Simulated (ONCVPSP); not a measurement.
Pseudopotential generation for actinium: ONCV, Wu-Cohen, scalar-relativistic.

ONCVPSP 4.0.1 was run on this input:

```
# ATOM AND REFERENCE CONFIGURATION
# atsym  z   nc   nv     iexc    psfile
  Ac 89.00   13    4  -118130      upf
#
#   n    l    f
    1    0    2.00
    2    0    2.00
    2    1    6.00
    3    0    2.00
    3    1    6.00
    3    2   10.00
    4    0    2.00
    4    1    6.00
    4    2   10.00
    4    3   14.00
    5    0    2.00
    5    1    6.00
    5    2   10.00
    6    0    2.00
    6    1    6.00
    6    2    1.00
    7    0    1.00
#
# PSEUDOPOTENTIAL AND OPTIMIZATION
# lmax
    3
#
#   l,   rc,      ep,       ncon, nbas, qcut
    0    3.05    0.00    4    8    3.30
    1    2.30    0.00    4    8    3.00
    2    4.00    0.00    3    8    3.50
    3    3.10    0.32    4    9    3.70
#
# LOCAL POTENTIAL
# lloc, lpopt,  rc(5),   dvloc0
    4    5    1.90    0.00
#
# VANDERBILT-KLEINMAN-BYLANDER PROJECTORs
# l, nproj, debl
    0    2    3.80
    1    2    1.30
    2    2    3.20
    3    2    3.30
#
# MODEL CORE CHARGE
# icmod, fcfact, rcfact
    0    0.00    0.00
#
# LOG DERIVATIVE ANALYSIS
# epsh1, epsh2, depsh
   -3.00    5.00    0.02
#
# OUTPUT GRID
# rlmax, drl
    6.00    0.01
#
# TEST CONFIGURATIONS
# ncnf
    4
# nvcnf
#   n    l    f
    4
    6    0    2.00
    6    1    6.00
    6    2    1.00
    7    0    2.00
#
    4
    6    0    2.00
    6    1    6.00
    6    2    1.00
    7    0    0.00
#
    4
    6    0    2.00
    6    1    6.00
    6    2    0.00
    7    0    0.00
#
    5
    6    0    2.00
    6    1    6.00
    6    2    1.00
    7    0    0.00
    7    1    1.00
#
```

Command:

```bash
oncvpsp.x < Ac.dat > Ac.out
```

The program printed (shortened: citation, most of the input echo, consistency checks and plot data are left out):

```
ONCVPSP  (Optimized Norm-Conservinng Vanderbilt PSeudopotential)
scalar-relativistic version 4.0.1

#   n    l    f        energy (Ha)
    1    0    2.00    -3.9366678E+03
    2    0    2.00    -7.2689694E+02
    2    1    6.00    -6.1020287E+02
    3    0    2.00    -1.8141980E+02
    3    1    6.00    -1.4875660E+02
    3    2   10.00    -1.1902974E+02
    4    0    2.00    -4.5232257E+01
    4    1    6.00    -3.4553781E+01
    4    2   10.00    -2.3336615E+01
    4    3   14.00    -1.1268208E+01
    5    0    2.00    -9.8711873E+00
    5    1    6.00    -6.6484884E+00
    5    2   10.00    -3.1570495E+00
    6    0    2.00    -1.7061586E+00
    6    1    6.00    -9.5162428E-01
    6    2    1.00    -2.7451488E-01
    7    0    1.00    -3.1927547E-01

Reference configufation results
  iterations    23
  all-electron total energy (Ha)   -2.57020958D+04

Begin loop to  construct optimized pseudo wave functions
and semi-local pseudopoentials for all angular momenta

Calculating optimized projector #   1

 for l=   0

    Fraction of norm inside rc  0.989833
    Optimizing pswf for qcut=   3.30 a_B^-1,  ecut=   5.44 Ha
    Residual kinetic energy error=  1.48D-05 Ha

    Energy error per electron        Cutoff
         Ha          eV             Ha
         0.01000     0.27211        1.98
         0.00100     0.02721        2.58
         0.00010     0.00272        3.46
         0.00001     0.00027        7.48

Calculating optimized projector #   2

 for l=   0

    Fraction of norm inside rc  0.222713
    Optimizing pswf for qcut=   3.30 a_B^-1,  ecut=   5.44 Ha
    Residual kinetic energy error=  1.79D-04 Ha

    Energy error per electron        Cutoff
         Ha          eV             Ha
         0.01000     0.27211        1.75
         0.00100     0.02721        3.06
         0.00010     0.00272        6.93
         0.00001     0.00027       22.94

   Wellstate for l =  1  n =  8
     eigenvalue =   0.3484
     asymptotic potential =   0.8484
     half-point radius =  7.0698

Calculating optimized projector #   1

 for l=   1

    Fraction of norm inside rc  0.731353
    Optimizing pswf for qcut=   3.01 a_B^-1,  ecut=   4.53 Ha
    Residual kinetic energy error=  3.63D-03 Ha

    Energy error per electron        Cutoff
         Ha          eV             Ha
         0.01000     0.27211        2.92
         0.00100     0.02721       20.32
         0.00010     0.00272       37.55
         0.00001     0.00027       47.44

Calculating optimized projector #   2

 for l=   1

    Fraction of norm inside rc  0.063865
    Optimizing pswf for qcut=   3.01 a_B^-1,  ecut=   4.53 Ha
    Residual kinetic energy error=  1.94D-03 Ha

    Energy error per electron        Cutoff
         Ha          eV             Ha
         0.01000     0.27211        2.83
         0.00100     0.02721        6.73
         0.00010     0.00272       19.14
         0.00001     0.00027       37.90

   Wellstate for l =  2  n = 11
     eigenvalue =   2.9255
     asymptotic potential =   3.4255
     half-point radius =  7.0401

Calculating optimized projector #   1

 for l=   2

    Fraction of norm inside rc  0.782336
    Optimizing pswf for qcut=   3.50 a_B^-1,  ecut=   6.13 Ha
    Residual kinetic energy error=  1.64D-07 Ha

    Energy error per electron        Cutoff
         Ha          eV             Ha
         0.01000     0.27211        2.70
         0.00100     0.02721        3.70
         0.00010     0.00272        4.58
         0.00001     0.00027        5.11

Calculating optimized projector #   2

 for l=   2

    Fraction of norm inside rc  0.177254
    Optimizing pswf for qcut=   3.50 a_B^-1,  ecut=   6.13 Ha
    Residual kinetic energy error=  5.70D-05 Ha

    Energy error per electron        Cutoff
         Ha          eV             Ha
         0.01000     0.27211        4.89
         0.00100     0.02721        5.42
         0.00010     0.00272        5.99
         0.00001     0.00027       10.64

WARNING wellstate: localized bound state found for n= 5 l= 3
WARNING this state with energy -0.20638961
WARNING will be used for the first projector

   Wellstate for l =  3  n =  9
     eigenvalue =   3.0936
     asymptotic potential =   3.5936
     half-point radius =  5.3184

Calculating optimized projector #   1

 for l=   3

    Fraction of norm inside rc  0.880770
    Optimizing pswf for qcut=   3.70 a_B^-1,  ecut=   6.83 Ha
    Residual kinetic energy error=  1.95D-02 Ha

    Energy error per electron        Cutoff
         Ha          eV             Ha
         0.01000     0.27211        8.88
         0.00100     0.02721       33.15
         0.00010     0.00272       39.84
         0.00001     0.00027       58.29

Calculating optimized projector #   2

 for l=   3

    Fraction of norm inside rc  0.180479
    Optimizing pswf for qcut=   3.70 a_B^-1,  ecut=   6.83 Ha
    Residual kinetic energy error=  2.73D-01 Ha

    Energy error per electron        Cutoff
         Ha          eV             Ha
         0.01000     0.27211       42.37
         0.00100     0.02721       49.55
         0.00010     0.00272       70.42

Construct Vanderbilt / Kleinmman-Bylander projectors

B matrix Hermiticity error, ll=   0
   1   2    1.2947E-04

  Orthonormal projector coefficients  4.4448E+00  8.0089E-01

B matrix Hermiticity error, ll=   1
   1   2   -9.6116E-05

  Orthonormal projector coefficients  4.8214E+00  1.3813E+00

B matrix Hermiticity error, ll=   2
   1   2    1.2047E-04

  Orthonormal projector coefficients  3.3676E+00  5.2526E-01

B matrix Hermiticity error, ll=   3
   1   2   -2.3711E-04

  Orthonormal projector coefficients  1.4791E+01 -1.6689E+00

Pseudoatom total energy  -29.727896

Diagnostic tests using Vanderbilt-Kleinman-Bylander pseudopotentials
  1 or more projectors used as specified by nproj input data

   l    rcore       rmatch      e in        delta e   norm test  slope test

   0   3.0614095   3.1543605  -1.7061586   0.0000004   1.0001155   1.0001042
   0   3.0614095   3.1543605  -0.3192755   0.0000002   1.0000235   1.0000186

   1   2.3110872   2.3812568  -0.9516243  -0.0000027   1.0000770   1.0000864
   1   2.3110872   2.3812568   0.3483757   0.0000040   1.0002627   1.0002627

   2   4.0071035   4.1287678  -0.2745149  -0.0000001   1.0000237   1.0000271
   2   4.0071035   4.1287678   2.9254851   0.0000779   1.0001508   1.0001508

   3   3.1168462   3.2114804  -0.2063896  -0.0000022   0.9997364   0.9997271
run_diag: lschvkbbe ERROR   2   6   3  60  3.09361039E+00  3.45297143E+00
   3   3.1168462   3.2114804   3.0936104   0.3593610   3.9813215   0.6353622

 Testing for bound ghosts
   n   l    E NL Schr. Eq   E Basis Diag.   E Cutoff

   1   0       -1.706158       -1.706158     28.40
   2   0       -0.319275       -0.317940     28.40

   2   1       -0.951627       -0.951601     56.71

   3   2       -0.274515       -0.274499     21.49

   4   3       -0.206392       -0.206251     50.86

 Testing for highly-localized positive-energy ghosts
       l    <radius>/rc     E Basis Diag.   E Cutoff

       0        0.479057        0.644267     28.40  WARNING - GHOST(+)

       3        0.724630        3.375997     50.86  WARNING - GHOST(+)

       3        0.533874       45.252563     50.86  WARNING - GHOST(+)

Test configuration 0

   n   l     f        eae           eps        diff
   1   0  2.0000-3936.66781613
   2   0  2.0000 -726.89694465
   2   1  6.0000 -610.20287086
   3   0  2.0000 -181.41979799
   3   1  6.0000 -148.75659638
   3   2 10.0000 -119.02973847
   4   0  2.0000  -45.23225719
   4   1  6.0000  -34.55378129
   4   2 10.0000  -23.33661524
   4   3 14.0000  -11.26820831
   5   0  2.0000   -9.87118734
   5   1  6.0000   -6.64848835
   5   2 10.0000   -3.15704949
   6   0  2.0000   -1.70615862   -1.70615825    3.74D-07
   6   1  6.0000   -0.95162428   -0.95162701   -2.73D-06
   6   2  1.0000   -0.27451488   -0.27451503   -1.47D-07
   7   0  1.0000   -0.31927547   -0.31927530    1.64D-07

    Total energies and differences
      AE_ref= -2.57020958D+04  AE_tst= -2.57020958D+04  dif=  0.00D+00
      PS_ref= -2.97278963D+01  PS_tst= -2.97278963D+01  dif= -2.13D-14
      PSP excitation error=  2.13D-14

Test configuration 1

   n   l     f        eae           eps        diff
   1   0  2.0000-3936.45207256
   2   0  2.0000 -726.68177129
   2   1  6.0000 -609.98769962
   3   0  2.0000 -181.20460303
   3   1  6.0000 -148.54140282
   3   2 10.0000 -118.81457692
   4   0  2.0000  -45.01708757
   4   1  6.0000  -34.33862892
   4   2 10.0000  -23.12148584
   4   3 14.0000  -11.05308077
   5   0  2.0000   -9.65632450
   5   1  6.0000   -6.43375069
   5   2 10.0000   -2.94263254
   6   0  2.0000   -1.49268251   -1.49130996    1.37D-03
   6   1  6.0000   -0.73924121   -0.73907668    1.65D-04
   6   2  1.0000   -0.08334393   -0.08349404   -1.50D-04
   7   0  2.0000   -0.14625699   -0.14616736    8.96D-05

    Total energies and differences
      AE_ref= -2.57020958D+04  AE_tst= -2.57023272D+04  dif= -2.31D-01
      PS_ref= -2.97278963D+01  PS_tst= -2.99592746D+01  dif= -2.31D-01
      PSP excitation error=  8.10D-06

Test configuration 2

   n   l     f        eae           eps        diff
   1   0  2.0000-3936.91907794
   2   0  2.0000 -727.14746579
   2   1  6.0000 -610.45338038
   3   0  2.0000 -181.67030166
   3   1  6.0000 -149.00709457
   3   2 10.0000 -119.28020661
   4   0  2.0000  -45.48264900
   4   1  6.0000  -34.80413683
   4   2 10.0000  -23.58693214
   4   3 14.0000  -11.51851802
   5   0  2.0000  -10.12092523
   5   1  6.0000   -6.89797135
   5   2 10.0000   -3.40595712
   6   0  2.0000   -1.95298170   -1.95543078   -2.45D-03
   6   1  6.0000   -1.19506770   -1.19561778   -5.50D-04
   6   2  1.0000   -0.48928532   -0.48913848    1.47D-04

    Total energies and differences
      AE_ref= -2.57020958D+04  AE_tst= -2.57016847D+04  dif=  4.11D-01
      PS_ref= -2.97278963D+01  PS_tst= -2.93164881D+01  dif=  4.11D-01
      PSP excitation error= -2.80D-04

Test configuration 3

   n   l     f        eae           eps        diff
   1   0  2.0000-3937.26570560
   2   0  2.0000 -727.49602503
   2   1  6.0000 -610.80188088
   3   0  2.0000 -182.01808274
   3   1  6.0000 -149.35484146
   3   2 10.0000 -119.62820739
   4   0  2.0000  -45.82950554
   4   1  6.0000  -35.15088906
   4   2 10.0000  -23.93365803
   4   3 14.0000  -11.86518358
   5   0  2.0000  -10.46570601
   5   1  6.0000   -7.24208642
   5   2 10.0000   -3.74909688
   6   0  2.0000   -2.28826435   -2.28831844   -5.41D-05
   6   1  6.0000   -1.51762117   -1.51722710    3.94D-04

    Total energies and differences
      AE_ref= -2.57020958D+04  AE_tst= -2.57010585D+04  dif=  1.04D+00
      PS_ref= -2.97278963D+01  PS_tst= -2.86907098D+01  dif=  1.04D+00
      PSP excitation error=  5.01D-05

Test configuration 4

   n   l     f        eae           eps        diff
   1   0  2.0000-3936.71675299
   2   0  2.0000 -726.94576304
   2   1  6.0000 -610.25164282
   3   0  2.0000 -181.46876662
   3   1  6.0000 -148.80555804
   3   2 10.0000 -119.07869041
   4   0  2.0000  -45.28125366
   4   1  6.0000  -34.60276321
   4   2 10.0000  -23.38558437
   4   3 14.0000  -11.31718131
   5   0  2.0000   -9.91999279
   5   1  6.0000   -6.69717334
   5   2 10.0000   -3.20549912
   6   0  2.0000   -1.75416339   -1.75571069   -1.55D-03
   6   1  6.0000   -0.99749396   -0.99782424   -3.30D-04
   6   2  1.0000   -0.30711806   -0.30702196    9.61D-05
   7   1  1.0000   -0.21269650   -0.21274866   -5.22D-05

    Total energies and differences
      AE_ref= -2.57020958D+04  AE_tst= -2.57019629D+04  dif=  1.33D-01
      PS_ref= -2.97278963D+01  PS_tst= -2.95948865D+01  dif=  1.33D-01
      PSP excitation error= -8.35D-05
```

The run took about 8.1 s on one core of a shared server CPU.
